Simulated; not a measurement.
Values are calculated unless marked as measured or tabulated.
Sg+, configuration [Rn] 5f12 6d4 7s2 7p1 (not the ground configuration). Level of theory: scalar-relativistic Kohn-Sham, r2SCAN, spin-polarised, spherical densities, finite nucleus; open shells are filled with parallel spins first (spin-orbit coupling, left out, can overturn this in heavy ions); meta-GGA in the generalised Kohn-Sham scheme; Fermi nuclear charge, rms radius 5.97 fm (estimated from 0.836 A^(1/3) + 0.57 fm) (a radial shooting solver on a logarithmic mesh with Libxc functionals).

Radial electron density D(r) = 4 pi r^2 rho(r):

r (bohr),D(r) (e/bohr),spin D(r)
0.00275,121.0,-0.00000716
0.003227,133.6,-0.0000107
0.003787,144.9,-0.0000158
0.004444,154.0,-0.0000232
0.005215,160.1,-0.0000330
0.00612,162.3,-0.0000444
0.007181,160.6,-0.0000538
0.008427,155.2,-0.0000502
0.00989,147.9,-0.00000658
0.01161,141.2,0.000138
0.01362,138.3,0.000509
0.01598,142.4,0.00136
0.01876,155.2,0.00316
0.02201,175.3,0.00674
0.02583,197.6,0.0134
0.03031,214.2,0.0250
0.03557,217.6,0.0439
0.04174,206.2,0.0720
0.04898,186.9,0.110
0.05748,173.3,0.155
0.06746,177.3,0.203
0.07916,196.9,0.249
0.0929,214.3,0.303
0.109,209.2,0.396
0.1279,180.0,0.568
0.1501,149.6,0.827
0.1762,143.3,1.08
0.2067,158.2,1.12
0.2426,164.0,0.803
0.2847,139.6,0.257
0.3341,98.44,-0.0239
0.3921,69.30,0.437
0.4601,62.33,1.61
0.54,63.42,2.78
0.6336,57.74,3.24
0.7436,45.32,2.95
0.8726,33.14,2.53
1.024,24.30,2.48
1.202,17.74,2.79
1.41,12.33,3.07
1.655,8.103,2.98
1.942,5.270,2.51
2.279,3.525,1.86
2.674,2.367,1.25
3.138,1.496,0.785
3.683,0.8433,0.464
4.322,0.4102,0.252
5.072,0.1681,0.119
5.952,0.05661,0.0456
6.985,0.01515,0.0134
8.197,0.003067,0.00289
9.619,0.0004432,0.000432

D(r) has 5 maxima, at r = 0.00617, 0.0342, 0.0982, 0.233, 0.527 bohr, and minima at 0.0135, 0.0603, 0.168, 0.456 bohr, inside which lie 1.79, 10.61, 30.22, 63.06 electrons.

The calculation behind this took 0.59 s of wall time on one thread (processor not recorded).
